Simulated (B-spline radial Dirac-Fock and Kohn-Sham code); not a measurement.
## The Fe-like isoelectronic sequence (26 electrons), Z = 78 to 88

These are calculated numbers from a radial B-spline solver; the model is Dirac-Fock (average of configuration) total-energy differences with a finite nucleus, the Breit interaction including its frequency dependence, and self-energy and vacuum-polarisation corrections. Binding energies in eV, tabulated ground configurations ([Ar] 3d8 throughout). Electron correlation is not included.

```
  ion        1s       2s    2p3/2  outermost level  NIST ionisation energy
Pt⁵²⁺   81539.3  16951.9  14634.1      5021.8 (3d)                4980 ± 4
Au⁵³⁺   83971.3  17525.4  15088.9      5200.6 (3d)                5156 ± 5
Hg⁵⁴⁺   86450.3  18111.8  15550.9      5382.7 (3d)                5335 ± 5
Tl⁵⁵⁺   88977.8  18711.3  16020.2      5567.9 (3d)                5518 ± 5
Pb⁵⁶⁺   91554.0  19324.3  16496.7      5756.2 (3d)                5703 ± 5
Bi⁵⁷⁺   94180.3  19951.0  16980.5      5947.7 (3d)                5892 ± 6
Po⁵⁸⁺         ?        ?        ?                ?                       ?
At⁵⁹⁺   99586.9  21246.9  17970.0      6340.3 (3d)                6279 ± 7
Rn⁶⁰⁺  102365.3  21916.1  18475.8      6541.4 (3d)               6476 ± 10
Fr⁶¹⁺  105201.3  22600.9  18988.8      6745.6 (3d)               6678 ± 12
Ra⁶²⁺  108091.7  23301.0  19509.3      6953.1 (3d)               6881 ± 15
```

Problem. Fill in the row of Po⁵⁸⁺.

Solution. 1s 96856.9, 2s 20591.7, 2p3/2 17471.6, outermost 6142.4 (3d), NIST 6084 ± 6 eV.

NIST's values are for the lowest levels; a dash marks a value that is missing or belongs to another shell. Their kind here: theoretical. Where a p, d or f shell is open in either ion the computed value averages over both j values and all terms, while the table refers to the lowest levels; that difference holds spin-orbit splitting (largest in heavy or highly charged ions), term energies where several electrons share open shells, and correlation, and it can reach 10 % or more.
